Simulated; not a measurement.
Geometry optimisation, RKS PBE/def2-SVP.

Input file:

```yaml
crystal:
  periodic: [false, false, false]
  atoms:
    - { symbol: Ga, position_ang: [-0.892615, -0.010703, 0.207697] }
    - { symbol: O, position_ang: [1.476984, 1.702383, -1.003382] }
    - { symbol: C, position_ang: [-0.06997, -1.720551, 0.648211] }
    - { symbol: Cl, position_ang: [-2.360759, 0.449952, -1.321906] }
    - { symbol: H, position_ang: [1.099851, 2.072201, -0.181895] }
    - { symbol: F, position_ang: [-0.507624, 1.459197, 1.154042] }
    - { symbol: H, position_ang: [0.949353, 2.153655, -1.690168] }
    - { symbol: H, position_ang: [0.978706, -1.685871, 0.291128] }
    - { symbol: H, position_ang: [-0.071587, -1.868179, 1.744773] }
    - { symbol: H, position_ang: [-0.602439, -2.552184, 0.1514] }
basis:
  gaussian: { orbitals: def2-SVP }
hamiltonian:
  xc: pbe
relax:
  f_tol: 0.03
  max_steps: 50
```

Run as:

```bash
$ dft run input.yaml --threads 2 --pin off --max-ram 3072MiB --backend cpu --events-out ev --progress --plain --runs-dir out
```

Question: Where does it end, and by what steps?

Answer: The run converged. The force dipped under the threshold on the way, but the program's further checks kept it going. After 24 steps the energy has fallen by 0.559 eV; H10 moved furthest, 0.76 Å. Joined: Ga1–O2.

| step | energy less start (eV) | largest force component (eV/Å) | accepted |
| --- | --- | --- | --- |
| 0 | 0.0000 | 0.317 | yes |
| 1 | -0.1260 | 0.849 | yes |
| 2 | -0.3044 | 1.010 | yes |
| 3 | -0.4881 | 0.529 | yes |
| 4 | -0.5241 | 0.696 | yes |
| 5 | -0.5442 | 0.298 | yes |
| 6 | -0.5497 | 0.095 | yes |
| 7 | -0.5510 | 0.058 | yes |
| 8 | -0.5520 | 0.047 | yes |
| 9 | -0.5527 | 0.032 | yes |
| 10 | -0.5532 | 0.028 | yes |
| 11 | -0.5536 | 0.051 | yes |
| 12 | -0.5538 | 0.062 | yes |
| 13 | -0.5542 | 0.075 | yes |
| 14 | -0.5546 | 0.117 | yes |
| 15 | -0.5550 | 0.116 | yes |
| 16 | -0.5558 | 0.104 | yes |
| 17 | -0.5564 | 0.127 | yes |
| 18 | -0.5570 | 0.101 | yes |
| 19 | -0.5578 | 0.030 | yes |
| 20 | -0.5583 | 0.055 | yes |
| 21 | -0.5587 | 0.050 | yes |
| 22 | -0.5590 | 0.050 | yes |
| 23 | -0.5592 | 0.048 | yes |
| 24 | -0.5594 | 0.019 | yes |

```xyz
10
Properties=species:S:1:pos:R:3
Ga -0.489 0.222 0.169
O 0.962 1.273 -1.008
C 0.037 -1.609 0.603
Cl -2.143 0.779 -1.174
H 1.012 1.968 -0.304
F -0.164 1.577 1.326
H 0.378 1.670 -1.692
H 1.082 -1.619 0.969
H -0.625 -2.003 1.400
H -0.051 -2.259 -0.289
```

Whether the end is a true minimum wasn't checked by a vibrational analysis.

Time of the run: 69 s on 2 threads of Arm Neoverse V1, on a shared host, peak memory 0.18 GiB.
